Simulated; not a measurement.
All-electron atom: Ho in [Xe] 4f11 6s2 (the NIST ground configuration). Method: scalar-relativistic Kohn-Sham, SOGGA, spin-polarised, spherical densities, finite nucleus; open shells are filled with parallel spins first (spin-orbit coupling, left out, can overturn this in heavy ions); Fermi nuclear charge, rms radius 5.2022 fm; computed with a radial shooting solver on a logarithmic mesh with Libxc functionals.

Local quantities along the radius. ELF = 1/(1 + alpha^2) is the electron localisation function; alpha = (tau - tau_W)/tau_unif compares the Pauli kinetic energy density with that of the uniform gas (summed over spins); 4 pi r^2 rho is in e/bohr. tau is taken from the large components.

r (bohr)    ELF    alpha  4 pi r^2 rho
0.001965  0.999  0.02744         14.24
0.002728  0.999  0.03173         22.78
0.003757  0.998  0.03910         34.65
0.005215  0.997  0.05292         50.47
0.007182  0.994  0.07950         67.79
0.00997   0.981   0.1396         83.15
0.01373   0.925   0.2846         90.01
0.01891   0.701   0.6535         86.30
0.02625   0.372    1.300         79.77
0.03614   0.382    1.273         87.21
0.05018   0.660   0.7175         110.7
0.0691    0.730   0.6084         119.1
0.09592   0.445    1.117         98.08
0.1321    0.401    1.223         93.81
0.1834    0.717   0.6283         107.0
0.2525    0.561   0.8854         74.53
0.3478    0.257    1.699         47.89
0.4828    0.689   0.6712         57.45
0.6648    0.608   0.8036         40.45
0.9229    0.332    1.417         19.05
1.271     0.513   0.9747         11.58
1.764     0.504   0.9917         5.451
2.43      0.147    2.406         1.737
3.373     0.229    1.837        0.7920
4.645     0.869   0.3889        0.4493
6.397     0.960   0.2054        0.1295
8.88      0.840   0.4370       0.01456
12.23     0.062    3.875     0.0005341

On this mesh the ELF has minima near r = 0.031, 0.11, 0.35, 0.92, 2.9 bohr, which separate the shells, and maxima near 0.059 (0.74), 0.22 (0.72), 0.57 (0.71), 1.5 (0.58), 6.4 (0.96).

Self-consistent cycle (total energy in hartree, residual of the potential): 1: -12608.23749, 4e+00; 2: -12610.22770, 2e+00; 3: -12610.60303, 7e-01; 4: -12610.58992, 3e-01; 5: -12610.58520, 3e-01; 6: -12610.59233, 3e-01; 7: -12610.60891, 9e-02; 8: -12610.61104, 1e-03; 9: -12610.61104, 2e-03; 10: -12610.61104, 3e-04; 11: -12610.61104, 6e-05; 12: -12610.61104, 6e-06; 13: -12610.61104, 4e-07; 14: -12610.61104, 2e-08; 15: -12610.61104, 3e-08; 16: -12610.61104, 4e-09.

The calculation behind this took 0.38 s (wall time) on one thread (processor not recorded).
